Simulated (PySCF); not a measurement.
Cm⁵⁵⁺: ionisation energy

Cm⁵⁵⁺ [Kr] 4d5 (6S) → Cm⁵⁶⁺ [Kr] 4d4 (5D), as a difference of total energies. All numbers are calculated (PySCF 2.14, the spin-free X2C one-electron Hamiltonian (Gaussian nucleus), in an uncontracted even-tempered set (18 s from 7.7 bohr⁻², ratio 2.5; 14 p from 10 bohr⁻², ratio 2.5; 8 d from 10 bohr⁻², ratio 2.5; 4 f from 45 bohr⁻², ratio 2.7; 3 g from 67 bohr⁻², ratio 2.7)). Correlated levels: outer shells: [Ar] 3d10 frozen; virtual orbitals above 40 to 60 times the deepest correlated orbital energy dropped. The calculations carry no spin-orbit coupling.

```tsv
method	ionisation energy (eV)
UHF	3403.9
LDA	3403.0
PBE	3403.2
PBE0	3403.9
r2SCAN	3404.7
MP2 (outer shells)	3403.8
SCS-MP2 (outer shells)	3403.5
```

Spin-orbit coupling is strong in these open shells (close to jj coupling). The scalar numbers leave it out and a first-order estimate fails, so it can dominate the gap to the real levels.

Breit and QED terms and the two-electron picture change are absent.

For comparison: 3360 ± 5 eV (theoretical estimate listed by NIST; NIST Atomic Spectra Database, ionization energies).
